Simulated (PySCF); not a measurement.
Cartesian coordinates in Å; atom numbers follow the order of the lines, from 1:
```xyz
12

Cu    0.026   -0.162   -2.152
C    -0.024   -0.046   -0.286
N    -1.037   -0.377    0.552
C    -0.732   -0.153    1.877
C     0.531    0.344    1.889
N     0.929    0.395    0.570
H    -1.915   -0.745    0.212
H    -1.420   -0.362    2.691
H     1.165    0.656    2.715
H     1.828    0.725    0.246
O    -0.035   -0.312   -3.931
H     0.798   -0.044   -4.332
```

Geometry: PBE0-D3(BJ)/def2-SVP; GIAO absolute shieldings from PySCF 2.14.0 with density-fitted response routines, gas phase, non-relativistic, averaged over equivalent atoms.

At PBE/pcSseg-1 (pcSseg-2 on Cu) (200 basis functions, 2.4 min wall time on 1 thread of an Intel Xeon, shared host):
```
 atoms  σ (ppm)
   Cu1    323.8
    C2      9.4
 C4/C5     64.1
 N3/N6     66.4
H7/H10    23.20
 H8/H9    24.58
   H12    31.42
   O11    319.9
```

Estimate the result of repeating the calculation with B3LYP/pcSseg-1 (pcSseg-2 on Cu).

Results:


```json
{"atoms": "Cu1", "σ at B3LYP/pcSseg-1 (pcSseg-2 on Cu)": "512.4", "change": "+188.6"}
{"atoms": "C2", "σ at B3LYP/pcSseg-1 (pcSseg-2 on Cu)": "-7.1", "change": "-16.5"}
{"atoms": "C4/C5", "σ at B3LYP/pcSseg-1 (pcSseg-2 on Cu)": "59.4", "change": "-4.7"}
{"atoms": "N3/N6", "σ at B3LYP/pcSseg-1 (pcSseg-2 on Cu)": "60.6", "change": "-5.8"}
{"atoms": "H7/H10", "σ at B3LYP/pcSseg-1 (pcSseg-2 on Cu)": "23.09", "change": "-0.11"}
{"atoms": "H8/H9", "σ at B3LYP/pcSseg-1 (pcSseg-2 on Cu)": "24.61", "change": "+0.03"}
{"atoms": "H12", "σ at B3LYP/pcSseg-1 (pcSseg-2 on Cu)": "32.47", "change": "+1.05"}
{"atoms": "O11", "σ at B3LYP/pcSseg-1 (pcSseg-2 on Cu)": "353.7", "change": "+33.8"}
```

The largest change is at Cu1 (Cu bonded to C, O). Cost: 200 basis functions, 73 s wall time on 1 thread of an Intel Xeon, shared host.
